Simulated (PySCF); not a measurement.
Compound: GeH(vinyl)3, C6H10Ge.
Cartesian coordinates in Å at the PBE0-D3(BJ)/def2-SVP level; atoms count from 1:
```xyz
17
C6H10Ge angstrom
Ge     0.002   -0.005    0.104
H      0.028   -0.008    1.647
C      1.808   -0.284   -0.559
C      2.863   -0.471    0.239
H      1.967   -0.290   -1.645
H      2.770   -0.476    1.332
H      3.872   -0.629   -0.158
C     -0.672    1.712   -0.510
C     -1.010    2.706    0.315
H     -0.779    1.870   -1.592
H     -0.926    2.607    1.404
H     -1.387    3.667   -0.053
C     -1.157   -1.437   -0.514
C     -1.854   -2.225    0.309
H     -1.243   -1.604   -1.596
H     -1.808   -2.107    1.398
H     -2.503   -3.027   -0.061
```

Lines to be assigned: C 1s: 289.90 (area 3), 290.14 (area 3) eV.

Computed with delta-SCF UKS SCAN, pcX-2 on the ionised atom, pcseg-1 elsewhere, spin-free X2C in PySCF 2.14.0. The structure is a single PBE0-D3(BJ)/def2-SVP conformer in the gas phase; no vibrational or solvent corrections.

(1) Assign the C 1s lines to atoms.

Answers

(1) 289.90 eV: C3/C8/C13 (carbon bonded to C, Ge and H); 290.14 eV: C4/C9/C14 (carbon bonded to C and 2 H). The 2 C 1s values lie within 0.24 eV of each other; Gaussian lines of 0.5 eV full width would blend them into one maximum.

Bonded neighbours of each site: C3/C8/C13: C, H and Ge; C4/C9/C14: C and 2 H.

Question: What is the longest wavelength that can ionise C 1s of C4/C9/C14 vertically?

Answer: λ = hc/E = 12398.42 eV Å / 290.14 eV = 42.733 Å.

Atoms equivalent by their bonding share one computed value, that of the first of them. No level of germanium is listed.

Hardware: one thread of an Intel Xeon at 2.50 GHz, shared host. Cost: 63 s wall, 0.76 GiB resident at most.
